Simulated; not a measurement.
A set of 12 reactions (group exchange), with CCSD(T)/CBS values in kJ/mol:

```
                                                                                  reaction      ΔE
                                   `CC[SiH2]N` + `[CH3][SbH2]` → `CC[SiH2][SbH2]` + CH₃NH₂    70.0
                                   `[SiH3]CSSS` + `ClB[SeH]` → `[SiH3]B(Cl)[SeH]` + `CSSS`     3.3
`[SiH3]B1C[SiH]1[SiH3]` + `O[SiH]([SiH3])S` → `O[SiH](S)[SiH2][SiH3]` + `[SiH3]B1C[SiH2]1`     3.9
                                         `[NH2][Zn][CH2]F` + CH₄ → `[CH3][Zn][CH2]F` + NH₃    39.1
                                                         `B[Se]CC` + CH₄ → `B[Se]C` + `CC`    12.7
                                                `BCOC` + `CC[SiH3]` → `BC[SiH2]CC` + CH₃OH  -102.8
                                      `CN1CSC1` + `[MgH][Br]` → `[CH3][Mg][Br]` + `C1NCS1`   -49.0
                       `O=CNC(F)[SiH3]` + `O[CH2][GeH3]` → `O[CH2][GeH2][SiH3]` + `O=CNCF`   -43.2
                             `O[Si](O)(O)O` + `C/N=C(\C)N` → `N[Si](O)(O)O` + `C/N=C(\C)O`    46.3
                                  `C=[CH][SnH2][CH3]` + `C=C` → `C=[CH][SnH2][CH]=C` + CH₄    -4.6
                                         `C=C(C)[TeH]` + `O=CBF` → `O=CB[TeH]` + `C=C(C)F`    88.3
                     `C=[N][GeH]1[CH2][O]1` + `BC#CC` → `[BH2][GeH]1[CH2][O]1` + `C=NC#CC`   102.4
```

Program: an electronic-structure code. Geometries: PBE0-D4/def2-TZVP. ΔE: electronic, gas phase. CCSD(T)/CBS is the MP2 limit (def2-TZVPP, def2-QZVPP) plus CCSD(T) − MP2 in def2-TZVPP, frozen cores. This one scheme is used for every species. Double bonds are as drawn, so ΔE can hold a change between cis and trans. Functionals use def2-TZVPP. B3LYP here is the variant with VWN-RPA as its local correlation; programs differ in this. def2 core potentials past Kr. For Br, Ge, Mg, Sb, Se, Sn, Te outer-core shells are correlated without core-valence functions, which leaves a few kJ/mol of doubt a bond. Scalar relativity is left out up to krypton. Each species was taken in one conformer, which may not be the lowest.

(1) Give the mean, mean absolute and largest difference (level minus CCSD(T)/CBS, kJ/mol) for: PBE0-D4, B3LYP-D4, ωB97X-V, ωB97M-V, PBE0, B3LYP, SCS-MP2/def2-TZVPP, CCSD/def2-TZVPP, CCSD(T)/def2-TZVPP, MP2/def2-QZVPP, SCS-MP2/def2-QZVPP, HF/CBS(def2), MP2/CBS(def2), CCSD/CBS(def2). (An estimate is asked.)

The largest T1 diagnostic in the set is 0.018, for `[BH2][GeH]1[CH2][O]1` (customary mark 0.02).

CCSD(T)/CBS is a level of theory with its own doubt, and the functionals carry their triple-zeta basis error, so these figures describe this set and don't rank the functionals.

Results:

(1) The program gave:
| level | mean | mean absolute | largest |
| --- | --- | --- | --- |
| PBE0-D4 | -5.0 | 7.0 | -20.1 |
| B3LYP-D4 | -0.5 | 4.2 | 10.3 |
| ωB97X-V | 0.8 | 4.2 | 12.4 |
| ωB97M-V | 0.9 | 3.6 | 7.0 |
| PBE0 | -5.2 | 7.5 | -22.3 |
| B3LYP | -1.0 | 5.2 | 18.2 |
| SCS-MP2/def2-TZVPP | 3.7 | 4.3 | 9.7 |
| CCSD/def2-TZVPP | 1.6 | 2.4 | 7.1 |
| CCSD(T)/def2-TZVPP | 0.8 | 1.7 | 7.4 |
| MP2/def2-QZVPP | 1.9 | 3.5 | 9.1 |
| SCS-MP2/def2-QZVPP | 3.5 | 3.9 | 10.5 |
| HF/CBS(def2) | 7.0 | 8.5 | 25.4 |
| MP2/CBS(def2) | 1.4 | 3.6 | 8.7 |
| CCSD/CBS(def2) | 0.8 | 1.2 | 4.2 |

Wall times of runs on species here (3 to 16 atoms): PBE0-D4/def2-TZVPP single point (46 runs), 0.25 to 7.5 s each on 2 to 4 threads; wB97X-V/def2-TZVPP single point (46 runs), 0.75 to 17 s each on 2 to 4 threads; wB97M-V/def2-TZVPP single point (46 runs), 0.9 to 22 s each on 2 to 4 threads; CCSD(T)/def2-QZVPP single point (8 runs), 2 s to 4.8 min each on 2 threads, plus one NVIDIA H100 GPU for 4 of the runs; PBE0-D4/def2-TZVP relaxation (46 runs), 0.85 s to 5.3 min each on 2 to 4 threads; PBE0-D4/def2-TZVP vibrational analysis (32 runs), 1.7 s to 6.1 min each on 2 to 4 threads. They ran on various AMD EPYC, Arm Neoverse and Intel Xeon processors (where recorded). Some hosts and some GPUs were shared, so the times are rough. The program was a development build.
